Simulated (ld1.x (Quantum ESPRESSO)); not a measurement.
Fe (Z = 26): ultrasoft pseudisation with PBEsol, scalar-relativistic reference atom.

Fe, ultrasoft, made with ld1.x (Quantum ESPRESSO) 7.5 (PBEsol, scalar-relativistic). Core [Ne], reference 3s2 3p6 3d6.5 4s1.5 4p0. Waves: 3s (bound): rcut 1.30, rcutus 1.55 bohr; 4s (bound): rcut 1.30, rcutus 1.55 bohr; 3p (bound): rcut 1.45, rcutus 1.85 bohr; 4p (bound, empty): rcut 1.45, rcutus 1.85 bohr; 3d (bound): rcut 0.85, rcutus 1.10 bohr; 3d channel at 0.75 Ry: rcut 0.85, rcutus 1.10 bohr; 4f channel at 0.15 Ry: rc 1.80 bohr. Local part: the f channel. Core correction: none. Augmentation charge: PSQ, radius 0.65 bohr.

Problem. Is a potential produced?

Solution. No. ld1.x (Quantum ESPRESSO) 7.5 stopped with "chargeps: negative rho": the spherical valence density built from the smooth waves and the augmentation charge turned negative at some radius.

The calculation behind this lasted 0.73 s of wall time on one thread (processor not recorded).
